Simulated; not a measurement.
Results at the PBE0-D4/def2-TZVP geometry: LUMO energy (ωB97M-V/def2-TZVPP) 1.31 eV; HOMO–LUMO gap (B3LYP/def2-TZVPP) 6.48 eV; HOMO–LUMO gap (ωB97M-V/def2-TZVPP) 10.81 eV.

Each molecule was computed in one conformer, which needn't be the lowest.

Problem. Which molecule gave them?
A. `O[Si@@]1([SiH3])N[C@H]1F`
B. `N=C[Si](O)(F)[SiH3]`
C. `[OH][Sb]1[CH2][SiH2][O]1`
D. `[OH][AlH][BH][SeH]`

Solution. A. The others give `[OH][Sb]1[CH2][SiH2][O]1`: 0.41, 5.51, 9.69; `N=C[Si](O)(F)[SiH3]`: 0.55, 5.74, 10.48; `[OH][AlH][BH][SeH]`: -0.46, 4.68, 8.95.

B3LYP here is the variant with VWN-RPA as its local correlation; programs differ in this.

Wall times of runs on species here: PBE0-D4/def2-TZVP vibrational analysis (2 runs), 1.9 to 2.1 min each. They ran on 2 to 4 threads of AMD EPYC 9B14 (where recorded). Some shared hosts; development build.
